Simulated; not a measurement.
The first iterations of a band of CH₂FGeNOS (8 atoms, charge 0, multiplicity 1).

Level of theory: RKS B3LYP-D4/def2-SVP.

- movable images: 7
- climbing image: yes
- spring: 5.0 eV/Å²
- optimiser: quadratic models (default)
- start path: through a guess of the saddle point
- force threshold: 0.03 eV/Å
- iteration limit: 60
- end points: relaxed

Initial state:

```xyz
8
Properties=species:S:1:pos:R:3
O 2.123 0.166 0.810
C 0.870 0.086 0.387
N 0.475 -0.522 -0.676
Ge -1.319 -0.126 -0.389
F -1.981 0.976 -1.559
S -0.387 0.905 1.417
H 2.672 -0.311 0.161
H -2.360 -1.232 -0.206
```

Final state:

```xyz
8
Properties=species:S:1:pos:R:3
O 2.185 0.479 1.247
C 1.101 0.306 0.784
N 0.711 -0.382 -0.341
Ge -1.128 -0.122 -0.315
F -1.631 0.863 -1.658
S -0.528 0.957 1.518
H 1.417 -0.805 -0.940
H -2.035 -1.351 -0.350
```

| iteration | highest image above the first end (eV) | largest band force component (eV/Å) |
| --- | --- | --- |
| 1 | 7.888 | 12.850 |
| 2 | 3.602 | 5.735 |
| 3 | 2.298 | 7.792 |
| 4 | 1.733 | 1.879 |

Problem. Does the band converge within its limit, and where does its top end?

Solution. The forces met the threshold. It ended after 14 iterations with the highest image 1.465 eV above the first end. A vibrational analysis at the climbing image gives one clearly imaginary mode, 1928i cm⁻¹: a first-order saddle point. The orbitals stay closed-shell, which can raise the energy where a bond breaks towards radicals; this wasn't checked here.

Time of the run: 2.6 min on 2 threads of AMD EPYC 9R45 96-Core Processor (Zen 5), on a shared host, peak memory 0.33 GiB.
